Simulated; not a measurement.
Results of a calculation; reference values are marked as such.
Isoelectronic series with 1 electrons, all held in the configuration 1s1, which need not be the ground one along the series. Level of theory: scalar-relativistic Kohn-Sham, LDA (Slater exchange, Perdew-Wang correlation), spin-polarised, spherical densities, finite nucleus; open shells are filled with parallel spins first (spin-orbit coupling, left out, can overturn this in heavy ions); Fermi nuclear charge, rms radius of each element as measured or else 0.836 A^(1/3) + 0.57 fm (a radial shooting solver on a logarithmic mesh with Libxc functionals). Total energies (hartree) and mean radii <r> (bohr):

| ion | E (hartree) | 1s up |
|---|---|---|
| H | -0.47872 | 1.581 |
| F8+ | -40.19297 | 0.1676 |
| Cl16+ | -144.35979 | 0.08810 |
| Mn24+ | -314.08544 | 0.05948 |
| As32+ | -551.20229 | 0.04465 |
| Nb40+ | -858.38263 | 0.03553 |
| In48+ | -1239.29477 | 0.02930 |
| La56+ | -1698.8438 | 0.02476 |
| Tb64+ | -2243.5212 | 0.02126 |
| Ta72+ | -2881.8976 | 0.01847 |
| Tl80+ | -3625.5448 | 0.01616 |
| Ac88+ | -4490.0214 | 0.01419 |
| Bk96+ | -5497.1744 | 0.01248 |
| Db104+ | -6678.0511 | 0.01095 |

Run times: 14 timed runs behind this took 0.02 to 0.04 s of wall time each (median 0.03 s), on one thread (processor not recorded).
